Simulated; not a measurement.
Values are calculated unless marked as measured or tabulated.
All-electron atom: Os4+ in [Xe] 4f14 5d4 (the NIST ground configuration). Level of theory: non-relativistic Kohn-Sham, PBEsol, spin-polarised, spherical densities, point nucleus; open shells are filled with parallel spins first (spin-orbit coupling, left out, can overturn this in heavy ions); relativity is left out, which matters for an element this heavy (a radial shooting solver on a logarithmic mesh with Libxc functionals).

Local quantities along the radius. ELF = 1/(1 + alpha^2) is the electron localisation function; alpha = (tau - tau_W)/tau_unif compares the Pauli kinetic energy density with that of the uniform gas (summed over spins); r v_xc is r times the local exchange-correlation potential of spin up (hartree bohr).

r (bohr)	ELF	alpha	r v_xc
0.0008769	0.999	0.02294	-0.07634
0.00117	0.999	0.02435	-0.09414
0.001547	0.999	0.02631	-0.1163
0.002064	0.999	0.02924	-0.1453
0.002731	0.999	0.03354	-0.1803
0.003642	0.998	0.04045	-0.2243
0.004819	0.997	0.05156	-0.2747
0.006377	0.995	0.07107	-0.3316
0.008505	0.988	0.1098	-0.3934
0.01125	0.965	0.1901	-0.4508
0.01501	0.873	0.3820	-0.4988
0.01986	0.611	0.7979	-0.5298
0.02649	0.351	1.361	-0.5583
0.03505	0.387	1.260	-0.6359
0.04637	0.624	0.7771	-0.7727
0.06185	0.715	0.6312	-0.8860
0.08183	0.530	0.9424	-0.9233
0.1091	0.372	1.298	-0.9656
0.1444	0.599	0.8174	-1.137
0.1926	0.680	0.6862	-1.224
0.2548	0.332	1.418	-1.132
0.3372	0.443	1.121	-1.274
0.4497	0.722	0.6201	-1.463
0.595	0.568	0.8720	-1.357
0.7936	0.292	1.558	-1.157
1.05	0.556	0.8940	-1.229
1.401	0.694	0.6636	-1.214
1.853	0.464	1.074	-0.9969
2.452	0.135	2.534	-0.6325
3.27	0.013	8.785	-0.4374
4.327	0.000	53.44	-0.2396

On this mesh the ELF has minima near r = 0.030, 0.11, 0.29, 0.79 bohr, which separate the shells, and maxima near 0.062 (0.72), 0.17 (0.69), 0.45 (0.72), 1.4 (0.69).

Time and hardware: the run behind this took 0.31 s on one thread (processor not recorded).
